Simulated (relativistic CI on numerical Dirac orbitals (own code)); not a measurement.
Inner-shell lines of Sg86+

Method of calculation: Dirac-Coulomb-Breit CI, separate exchange-only KLI orbitals for each configuration, model QED (radiative potential, 1s self-energy scaled to tabulated hydrogen-like ionisation energies), valence Slater integrals scaled by 0.85 (own radial code, finite nucleus).

Configurations in the expansion (outside the closed core 1s2 2s2 3s2 3p6): 2p⁶3d², 2p⁵3d³, 2p⁵3d²4s, 2p⁵3d²4d. Levels of other configurations are missing.

The table holds the strongest lines. The upper levels have an inner-shell vacancy. Auger decay, open to those above the ionisation limit, is not computed, and radiative decays to configurations outside the model are missing too. Absolute energies can be off by a few tenths of a per cent, and at this charge the scaling can make term splittings too narrow, so close lines can change order. LS names give the leading component, which can be well under half, for lower levels too. Brackets number the levels in order of energy.

| λ (Å) | Upper | Lower | A (s⁻¹) | gA (s⁻¹) |
| --- | --- | --- | --- | --- |
| 0.641191 | 2p⁵3d³ ¹H°5 [58] | 2p⁶3d² ¹G4 [5] | 4.07e+15 | 4.48e+16 |
| 0.641112 | 2p⁵3d³ ³D°1 [30] | 2p⁶3d² ³F2 [1] | 1.05e+16 | 3.14e+16 |
| 0.641001 | 2p⁵3d³ ³F°2 [31] | 2p⁶3d² ³F2 [1] | 9.76e+15 | 4.88e+16 |
| 0.640969 | 2p⁵3d³ ³G°3 [32] | 2p⁶3d² ³F2 [1] | 9.89e+15 | 6.93e+16 |
| 0.640903 | 2p⁵3d³ ¹P°1 [35] | 2p⁶3d² ³P0 [2] | 1.05e+16 | 3.14e+16 |
| 0.640636 | 2p⁵3d³ ¹G°4 [62] | 2p⁶3d² ¹G4 [5] | 1.17e+16 | 1.05e+17 |
| 0.640634 | 2p⁵3d³ ³D°2 [57] | 2p⁶3d² ³F3 [3] | 6.96e+15 | 3.48e+16 |
| 0.640554 | 2p⁵3d³ ³F°4 [76] | 2p⁶3d² ³F4 [7] | 1.02e+16 | 9.19e+16 |
| 0.64044 | 2p⁵3d³ ¹F°3 [66] | 2p⁶3d² ¹G4 [5] | 1.07e+16 | 7.50e+16 |
| 0.640392 | 2p⁵3d³ ³D°2 [65] | 2p⁶3d² ³P2 [4] | 6.40e+15 | 3.20e+16 |
| 0.640346 | 2p⁵3d³ ³F°3 [60] | 2p⁶3d² ³F3 [3] | 6.91e+15 | 4.84e+16 |
| 0.640009 | 2p⁵3d³ ³D°3 [79] | 2p⁶3d² ³F4 [7] | 1.12e+16 | 7.81e+16 |
| 0.461142 | 2p⁵3d³ ¹G°4 [401] | 2p⁶3d² ¹G4 [5] | 9.01e+15 | 8.11e+16 |
| 0.461084 | 2p⁵3d³ ³F°3 [402] | 2p⁶3d² ³P2 [4] | 5.85e+15 | 4.09e+16 |
| 0.461062 | 2p⁵3d³ ³H°4 [412] | 2p⁶3d² ³F4 [7] | 4.30e+15 | 3.87e+16 |
| 0.460958 | 2p⁵3d³ ³D°2 [400] | 2p⁶3d² ³F3 [3] | 8.55e+15 | 4.28e+16 |
| 0.460807 | 2p⁵3d³ ³G°5 [415] | 2p⁶3d² ³F4 [7] | 7.61e+15 | 8.37e+16 |
| 0.460778 | 2p⁵3d³ ³D°3 [417] | 2p⁶3d² ³F4 [7] | 5.41e+15 | 3.79e+16 |
| 0.460752 | 2p⁵3d³ ³D°3 [421] | 2p⁶3d² ¹D2 [8] | 5.84e+15 | 4.09e+16 |
| 0.460671 | 2p⁵3d³ ³F°3 [404] | 2p⁶3d² ¹G4 [5] | 5.68e+15 | 3.98e+16 |

The run behind this took 1.5 s of wall time on one thread (processor not recorded).
